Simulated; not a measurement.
C2H4N, charge -1, singlet, geometry from GFN2-xTB (a gas-phase anion, which may not be bound at this level); R2SCAN/def2-SVP.

The program was given this input:
Input:
```yaml
crystal:
  periodic: [false, false, false]
  atoms:
    - {symbol: C, position_ang: [-0.16079522, -0.43123962, 0.82496890]}
    - {symbol: N, position_ang: [-0.04690199, 0.84606507, 0.03823031]}
    - {symbol: C, position_ang: [-0.06119334, -0.43157791, -0.65959021]}
    - {symbol: H, position_ang: [0.89857707, 1.26186457, 0.00389369]}
    - {symbol: H, position_ang: [-0.96343833, -0.59326471, -1.26661453]}
    - {symbol: H, position_ang: [0.87775281, -0.71036885, 1.24431280]}
    - {symbol: H, position_ang: [0.84735364, -0.70378134, -1.24147629]}
basis:
  gaussian:
    orbitals: def2-SVP
hamiltonian:
  xc: r2scan
total_charge: -1
```

Problem. What does the program print? Leave out banner, timings and long lists.

Solution. 
```
Functional definition: r2SCAN
720 factors; their error is unknown
mean field evaluation 1: about -3618.7385 eV, gradient 2.4e1 eV
mean field evaluation 2: about -3615.2637 eV, gradient 4.1e1 eV
mean field evaluation 4: about -3620.3907 eV, gradient 3.1e0 eV
mean field evaluation 8: about -3620.3687 eV, gradient 3.6e-1 eV
mean field evaluation 16: about -3620.3689 eV, gradient 8.3e-6 eV
mean field -3620.36892434 eV, -133.0461039953 hartree, gradient 8.3e-6 eV, S^2 0.000000; 0 other end points of the search recorded, 0 dependent functions left out
reference -3620.36893190 eV, -133.0461042732 hartree; 12, 12 occupied and 50, 50 virtual orbitals, 720 factors
Total energy: -3620.36893190 eV, -133.0461042732 hartree
```
